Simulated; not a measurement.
All-electron atom: the gadolinium ion Gd+ in [Kr] 4d10 4f8 5s2 5p5 5d1 6s1 (not the ground configuration). Method: scalar-relativistic Kohn-Sham, BLYP, spin-polarised, spherical densities, point nucleus; open shells are filled with parallel spins first (spin-orbit coupling, left out, can overturn this in heavy ions); computed with a radial shooting solver on a logarithmic mesh with Libxc functionals.

Unscreened Slater integrals over Kohn-Sham orbitals (hartree). They are taken over the spin-up orbitals.

integral,value
"F0(5d,5d)",0.35548
"F2(5d,5d)",0.17997
"F4(5d,5d)",0.11687
"F0(5d,6s)",0.28283
"G2(5d,6s)",0.092444
"F0(5d,4f)",0.46144
"F2(5d,4f)",0.11207
"F4(5d,4f)",0.054987
"G1(5d,4f)",0.060223
"G3(5d,4f)",0.045475
"G5(5d,4f)",0.033846
"F0(5d,5p)",0.42663
"F2(5d,5p)",0.19363
"G1(5d,5p)",0.21951
"G3(5d,5p)",0.13412
"F0(6s,6s)",0.25003
"F0(6s,4f)",0.32413
"G3(6s,4f)",0.013299
"F0(6s,5p)",0.30912
"G1(6s,5p)",0.025101
"F0(4f,4f)",1.0463
"F2(4f,4f)",0.48423
"F4(4f,4f)",0.30131
"F6(4f,4f)",0.21608
"F0(4f,5p)",0.68249
"F2(4f,5p)",0.24117
"G2(4f,5p)",0.13439
"G4(4f,5p)",0.10176
"F0(5p,5p)",0.57444
"F2(5p,5p)",0.30866

Derived for the open shells (J is the average intra-shell exchange parameter used in DFT+U). 4f: F4/F2 = 0.622, F6/F2 = 0.446, J = (286 F2 + 195 F4 + 250 F6)/6435 = 0.03905 hartree. 5p: J = F2/5 = 0.06173 hartree. 5d: Racah B = F2/49 - 5 F4/441 = 0.002348 hartree, C = 35 F4/441 = 0.009276 hartree, C/B = 3.95, F4/F2 = 0.649, J = (F2 + F4)/14 = 0.02120 hartree.

Cost: the run behind this took 0.29 s (wall time) on one thread (processor not recorded).
